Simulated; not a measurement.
Eu13+, 50 electrons, occupied as [Kr] 4d10 4f3 5s1 (not the ground configuration).

Calculated with a radial shooting solver on a logarithmic mesh with Libxc functionals: non-relativistic Kohn-Sham, PBE, spin-polarised, spherical densities, point nucleus; open shells are filled with parallel spins first (spin-orbit coupling, left out, can overturn this in heavy ions); relativity is left out, which matters for an element this heavy.

Energy parts (eV):
| part | energy |
|---|---|
| total | -282354.50 |
| kinetic | 282281.08 |
| electron-nucleus | -657026.80 |
| Hartree | 98485.88 |
| exchange-correlation | -6094.66 |

Orbitals (lengths in bohr, moments of r in powers of bohr; r(90%) holds 90 % of the orbital's charge):
1s up: occ. 1; eigenvalue (eV) -45803.22; r(90%) 0.0428; <r> 0.02408
1s down: occ. 1; eigenvalue (eV) -45803.09; r(90%) 0.0428; <r> 0.02408
2s up: occ. 1; eigenvalue (eV) -7478.264; r(90%) 0.157; <r> 0.1026
2s down: occ. 1; eigenvalue (eV) -7478.125; r(90%) 0.157; <r> 0.1026
2p up: occ. 3; eigenvalue (eV) -7120.735; r(90%) 0.141; <r> 0.08707
2p down: occ. 3; eigenvalue (eV) -7120.618; r(90%) 0.141; <r> 0.08706
3s up: occ. 1; eigenvalue (eV) -1840.034; r(90%) 0.388; <r> 0.2654
3s down: occ. 1; eigenvalue (eV) -1837.989; r(90%) 0.387; <r> 0.2652
3p up: occ. 3; eigenvalue (eV) -1681.697; r(90%) 0.381; <r> 0.2551
3p down: occ. 3; eigenvalue (eV) -1679.822; r(90%) 0.380; <r> 0.2550
3d up: occ. 5; eigenvalue (eV) -1386.595; r(90%) 0.353; <r> 0.2268
3d down: occ. 5; eigenvalue (eV) -1385.219; r(90%) 0.352; <r> 0.2266
4s up: occ. 1; eigenvalue (eV) -555.6812; r(90%) 0.842; <r> 0.5896
4s down: occ. 1; eigenvalue (eV) -551.9100; r(90%) 0.842; <r> 0.5896
4p up: occ. 3; eigenvalue (eV) -493.4787; r(90%) 0.868; <r> 0.6010
4p down: occ. 3; eigenvalue (eV) -489.6964; r(90%) 0.868; <r> 0.6009
4d up: occ. 5; eigenvalue (eV) -382.4302; r(90%) 0.928; <r> 0.6253
4d down: occ. 5; eigenvalue (eV) -378.5978; r(90%) 0.927; <r> 0.6252
4f up: occ. 3; eigenvalue (eV) -244.8933; r(90%) 1.06; <r> 0.6761
4f down: occ. 0; eigenvalue (eV) -240.8795; r(90%) 1.06; <r> 0.6762
5s up: occ. 1; eigenvalue (eV) -238.9941; r(90%) 1.67; <r> 1.196
5s down: occ. 0; eigenvalue (eV) -235.2096; r(90%) 1.67; <r> 1.198

The highest occupied level is 5s up at -238.99 eV. The configuration is held as typed, so some empty levels lie below it. Spin moment in Bohr magnetons: 4. The density falls to 0.001 e/bohr^3 at r = 2.15 bohr. The electron density at the nucleus is 1.779e+05 e/bohr^3. Summed over all electrons, <r^2> = 12.23 bohr^2, which gives a Langevin (diamagnetic) susceptibility term of -9.69 x 10^-6 cm^3/mol. Virial ratio -V/T = 2.00026.

Time and hardware: the run behind this needed 0.2 s of wall time on one thread (processor not recorded).
